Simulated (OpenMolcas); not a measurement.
An OpenMolcas run meant for Ac (ANO-RCC-VTZP, X2C; inactive shells 1s 2s 2p 3s 3p 3d 4s 4p 4d 4f 5s 5p 5d 6s 6p; intended active space 3 electrons in 6 orbitals (6d 7s)). One step of its input:

```
&CASPT2
Multistate=10 1 2 3 4 5 6 7 8 9 10
Frozen=40 39
IPEA=0.25
Imaginary=0.1
MaxIter=60
WThr=0.0 0.3 0.05
PrWF=0.5
NoMix
```

Lines from the output:

```
|       MOLCAS_SOURCE = <dir>
  |    MOLCAS_STRUCTURE = 0
  |
   -----------------------------------------------------------------------------------------
++ ---------   Input file   ---------
>>> COPY JOB001 $Project.JobIph
&CASPT2
Multistate=10 1 2 3 4 5 6 7 8 9 10
Frozen=40 39
IPEA=0.25
Imaginary=0.1
MaxIter=60
WThr=0.0 0.3 0.05
PrWF=0.5
NoMix
-- ----------------------------------
>>> COPY JOB001 a.JobIph
*** symbolic link created: INPORB -> a.RasOrb
--- Start Module: caspt2 at  ---
()()()()()()()()()()()()()()()()()()()()()()()()()()()()()()()()()()()()()()()()()()()()()()()()()()
                                              &CASPT2
                                   only a single process is used
                       available to each process: 2.3 GB of memory, 1 thread
()()()()()()()()()()()()()()()()()()()()()()()()()()()()()()()()()()()()()()()()()()()()()()()()()()
 ###    WARNING: User changed nr of frozen orbitals.                         ###
 ###    ERROR: Too many frozen orbitals!                                     ###
--- Stop Module: caspt2 at  /rc=_RC_INPUT_ERROR_ ---
.####################.
.# User input error #.
.####################.
```

**Question.** What is wrong with the input?

**Answer.** More orbitals are frozen than there are inactive ones.

Timing: the OpenMolcas run behind this lasted 0.32 s of wall time on one thread (processor not recorded). Command: `OMP_NUM_THREADS=1 MOLCAS_MEM=2252 MOLCAS_PROJECT=a pymolcas a.inp > a.log`.
